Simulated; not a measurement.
Program: an electronic-structure code. Geometries: PBE0-D4/def2-TZVP. ΔE: electronic, gas phase. CBS: MP2 limit from def2 TZ/QZ plus the TZ coupled-cluster correction, frozen cores. Functionals use def2-TZVPP. B3LYP here is the variant with VWN-RPA as its local correlation; programs differ in this. Each species was taken in one conformer, which may not be the lowest.

Consider the ligand exchange at the Si–O bond: `O[SiH2]O[SiH2]F` + `C#CNC` → `C#CN(C)[SiH2]F` + `O[SiH2]O`.

`O[SiH2]O[SiH2]F`:

```xyz
10

O     0.518    2.281   -0.517
Si   -0.219    1.227    0.492
O     0.281   -0.307    0.217
Si   -0.034   -1.773   -0.390
F    -0.485   -2.739    0.794
H     1.443    2.481   -0.374
H    -1.663    1.341    0.199
H     0.107    1.530    1.906
H    -1.153   -1.710   -1.356
H     1.205   -2.331   -0.970
```

`C#CNC`:

```xyz
9

C     0.236    1.827   -1.208
C     0.355    0.976   -0.365
N     0.511   -0.002    0.534
C    -0.319   -1.187    0.407
H     0.146    2.581   -1.951
H     0.635    0.323    1.481
H     0.007   -1.927    1.138
H    -0.185   -1.609   -0.590
H    -1.386   -0.982    0.556
```

`C#CN(C)[SiH2]F`:

Cartesian coordinates in Å:
```
C 2.300 -0.158 -1.058
C 1.223 -0.123 -0.524
N 0.027 -0.093 0.080
C 0.036 0.062 1.534
Si -1.416 -0.011 -0.858
F -1.834 1.493 -1.198
H 3.248 -0.188 -1.538
H 0.627 -0.733 1.993
H 0.455 1.028 1.825
H -0.987 -0.004 1.907
H -1.176 -0.704 -2.136
H -2.504 -0.568 -0.027
```

`O[SiH2]O`:

```xyz
7

O    -0.881   -0.732   -0.890
Si    0.409   -0.113   -0.085
O    -0.003    0.977    1.072
H    -1.494   -1.280   -0.396
H     1.138   -1.164    0.662
H     1.227    0.510   -1.151
H    -0.397    1.802    0.787
```

CCSD(T)/CBS gives +13.3 kcal/mol.

Task: Another level gave +14.0 kcal/mol. Which?
A. B3LYP/def2-TZVPP
B. r2SCAN/def2-TZVPP
C. PBE-D4/def2-TZVPP
D. PBE0-D4/def2-TZVPP

Result: B. r2SCAN 14.0, B3LYP 15.0, PBE0-D4 12.9, PBE-D4 11.7 kcal/mol.

Largest T1 diagnostic among the species: 0.012.

From PBE to PBE0 (25 % exact exchange), in def2-TZVPP and without D4, ΔE moves by +1.1 kcal/mol. In def2-TZVPP, CCSD(T) changes the Hartree–Fock value by −5.3 kcal/mol (the triples alone add −0.8 kcal/mol) and MP2 changes it by −6.0 kcal/mol. The D4 term adds −1.1 kcal/mol with B3LYP and −0.6 kcal/mol with PBE0; it sums over pairs of atoms, weighted by their polarisabilities, and B3LYP, whose exchange is more repulsive, gets the larger term.

CCSD(T)/CBS has its own doubt, a few kJ/mol and more with outer-core shells, so smaller differences from it don't rank the levels.

Wall-clock times of runs on species here (7 to 12 atoms): PBE-D4/def2-TZVPP single point (4 runs), 0.95 to 3 s each; PBE0-D4/def2-TZVPP single point (4 runs), 0.9 to 3.5 s each; PBE0-D4/def2-TZVP relaxation (4 runs), 6 to 52 s each; PBE0-D4/def2-TZVP vibrational analysis (3 runs), 27 s to 2 min each; CCSD(T)/def2-TZVPP single point (4 runs), 11 s to 4.9 min each. They ran on 2 to 4 threads of Arm Neoverse V1 (where recorded). Some hosts were shared, so the times are rough. The program was a development build.
